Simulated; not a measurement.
All-electron atom: the barium ion Ba4+ in [Kr] 4d10 5s2 5p4.

Method: Dirac Kohn-Sham, LDA (Slater exchange, Perdew-Zunger correlation), spin-unpolarised, spherical densities, finite nucleus; open shells fill j = l - 1/2 first; Fermi nuclear charge, rms radius 4.8378 fm; computed with a radial shooting solver on a logarithmic mesh with Libxc functionals.

Energy parts (eV):
total: -221203.97
kinetic: 236068.84
electron-nucleus: -536075.42
Hartree: 83989.91
exchange-correlation: -5187.30

Orbitals (lengths in bohr, moments of r in powers of bohr; <r^-3> diverges for s and p1/2; r(max) is where P^2 peaks):
| orbital | occ. | eigenvalue (eV) | r(max) | <1/r> | <r^2> | <r^-3> |
|---|---|---|---|---|---|---|
| 1s1/2 | 2 | -37227.32 | 0.01644 | 60.64 | 0.0008899 | - |
| 2s1/2 | 2 | -5917.023 | 0.09311 | 14.24 | 0.01417 | - |
| 2p1/2 | 2 | -5578.997 | 0.07108 | 14.23 | 0.01042 | - |
| 2p3/2 | 4 | -5197.748 | 0.07616 | 12.99 | 0.01169 | 6290 |
| 3s1/2 | 2 | -1280.149 | 0.2668 | 5.113 | 0.09759 | - |
| 3p1/2 | 2 | -1137.909 | 0.2533 | 5.029 | 0.09229 | - |
| 3p3/2 | 4 | -1064.244 | 0.2644 | 4.720 | 0.1001 | 1245 |
| 3d3/2 | 4 | -813.6082 | 0.2131 | 4.584 | 0.08269 | 202.5 |
| 3d5/2 | 6 | -797.8852 | 0.2163 | 4.505 | 0.08491 | 185.4 |
| 4s1/2 | 2 | -282.5903 | 0.6251 | 2.107 | 0.5125 | - |
| 4p1/2 | 2 | -230.8256 | 0.6368 | 2.003 | 0.5518 | - |
| 4p3/2 | 4 | -215.3067 | 0.6612 | 1.901 | 0.5959 | 262.9 |
| 4d3/2 | 4 | -130.5175 | 0.6900 | 1.677 | 0.7284 | 34.77 |
| 4d5/2 | 6 | -127.8705 | 0.6982 | 1.652 | 0.7465 | 31.55 |
| 4f5/2 | 0 | -35.8558 | 0.7990 | 1.096 | 1.801 | 3.192 |
| 4f7/2 | 0 | -35.6274 | 0.8044 | 1.088 | 1.826 | 3.116 |
| 5s1/2 | 2 | -70.3603 | 1.443 | 0.8455 | 2.766 | - |
| 5p1/2 | 2 | -55.8303 | 1.571 | 0.7598 | 3.370 | - |
| 5p3/2 | 2 | -53.2935 | 1.631 | 0.7281 | 3.619 | 43.11 |
| 6s1/2 | 0 | -27.5846 | 3.112 | 0.4061 | 11.65 | - |

The highest occupied level is 5p3/2 at -53.293 eV. The density falls to 0.001 e/bohr^3 at r = 3.38 bohr. The electron density at the nucleus is 3.215e+05 e/bohr^3.

Time and hardware: the run behind this took 0.13 s of wall time on one thread (processor not recorded).
